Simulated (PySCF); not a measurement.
An unknown gives this computed stick spectrum. Method: PySCF, TDDFT B3LYP/def2-SVPD, vertical, gas phase, core orbitals frozen in the response. Geometries: PBE0-D3(BJ)/def2-SVP, one conformer each.

| state | ν̃ (cm⁻¹) | f | main configurations (H = HOMO, L = LUMO) |
| --- | --- | --- | --- |
| S1 | 41170 | 0.0010 | H-1→L (92%) |
| S2 | 45470 | 0.432 | H→L (91%) |
| S3 | 47810 | 0.053 | H→L+1 (88%) |
| S4 | 52620 | 0.034 | H-1→L+1 (95%) |
| S5 | 53550 | 0.015 | H→L+3 (86%) |
| S6 | 54110 | 0.027 | H→L+2 (88%) |

Question: Which structure fits?
A. `C(=C)NC(=O)COC`
B. `CC(=O)NC(C)(C)C`
C. `CCCCC(=O)NC`

Answer: A. Its S1, at 5.10 eV, is the lowest among the candidates; the nearest of the others has S1 at 5.55 eV. S1 is HOMO-1→LUMO (92%). Löwdin shares by element: HOMO carbon 52% or more, nitrogen 23%, oxygen 10% or more; LUMO carbon 57% or more, oxygen 16% or more (atoms not listed hold the other 27%). At the same level the other candidates give, for their lowest levels:
- `CCCCC(=O)NC`: 5.75 eV (f 0.000); 6.28 eV (f 0.000); 6.39 eV (f 0.006); 6.96 eV (f 0.116); 7.12 eV (f 0.019); HOMO -7.07, LUMO 0.17 eV
- `CC(=O)NC(C)(C)C`: 5.55 eV (f 0.001); 6.20 eV (f 0.018); 6.31 eV (f 0.010); 6.87 eV (f 0.117); 7.13 eV (f 0.046); T1 5.09 eV; HOMO -6.93, LUMO 0.06 eV

Conformer computed: `[CH2:1]=[CH:2][NH:3][C:4](=[O:5])[CH2:6][O:7][CH3:8]`: C1–C2–N3–C4 -179°, C2–N3–C4–O5 0°, N3–C4–C6–O7 20°, C4–C6–O7–C8 82°.
Triplets come from the Tamm–Dancoff approximation.

Timing: 3 timed runs behind this (TDDFT B3LYP/def2-SVPD; inputs of 17 to 21 atoms) took 86 s to 3.7 min of wall time each, on one thread (processor not recorded).
